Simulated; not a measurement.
CNO, charge -1, singlet, at a GFN2-xTB geometry (a state made from the parent by changing its charge) (the cyanate ion, NCO⁻; the three 1s core orbitals are not correlated).

Input for the program:
Input:
```yaml
crystal:
  periodic: [false, false, false]
  atoms:
    - {symbol: N, position_ang: [-0.00000000, -0.00000000, -1.24096110]}
    - {symbol: C, position_ang: [-0.00000000, -0.00000000, -0.07274307]}
    - {symbol: O, position_ang: [0.00000000, 0.00000000, 1.14039827]}
basis:
  gaussian:
    orbitals: cc-pVDZ
total_charge: -1
magnetization: {spin_polarized: false}
correlation: {method: ccsd_t, diis_vectors: 4}
```

Problem. Predict the total energy from CCSD(T)/cc-pVDZ run with an electronic-structure code.

Solution. -167.6867 Eh

Problem. What is the computed coupled-cluster correlation energy (without the perturbative part) (CCSD(T)/cc-pVDZ)?

Solution. -0.4612 Eh

Problem. Give the number of basis functions at the level CCSD(T)/cc-pVDZ.

Solution. 42

Problem. Estimate the MP2 correlation energy that CCSD(T)/cc-pVDZ returns for this input.

Solution. -0.4593 Eh

Cyanate is a well-bound closed-shell anion, but cc-pVDZ is small and has no diffuse functions, so these energies still depend on the basis.
